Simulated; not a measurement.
All-electron atom: Ga2+ in [Ar] 3d10 4s1 (the NIST ground configuration). Calculated with a radial shooting solver on a logarithmic mesh with Libxc functionals: Dirac Kohn-Sham, PBE, spin-unpolarised, spherical densities, point nucleus.

Normalised radial functions P(r) = r R(r) (large component), r in bohr:

```
   r/bohr * 2p3/2 (the largest magnitude, 2.22, reaches the edge; | marks zero)
 0.001861 *
 0.002443 *
 0.003206 *
 0.004208 *
 0.005524 |*
 0.007192 |*
 0.009441 | *
  0.01239 |  *
  0.01627 |   *
  0.02135 |      *
  0.02802 |          *
  0.03678 |                *
  0.04828 |                       *
  0.06337 |                                *
  0.08318 |                                          *
   0.1092 |                                                  *
   0.1422 |                                                      *
   0.1866 |                                                   *
   0.2449 |                                         *
   0.3215 |                          *
    0.422 |             *
   0.5539 |    *
   0.7271 |*
   0.9543 *
    1.253 *
    1.644 *
    2.141 *
     2.81 *
    3.689 *
    4.842 *
    6.355 *
    8.342 *
```

2p3/2: eigenvalue -1109.6 eV, 0 radial nodes, <r> = 0.192 bohr, 90 % of the charge inside 0.313 bohr.

Time and hardware: the calculation behind this took 0.1 s on one thread (processor not recorded).
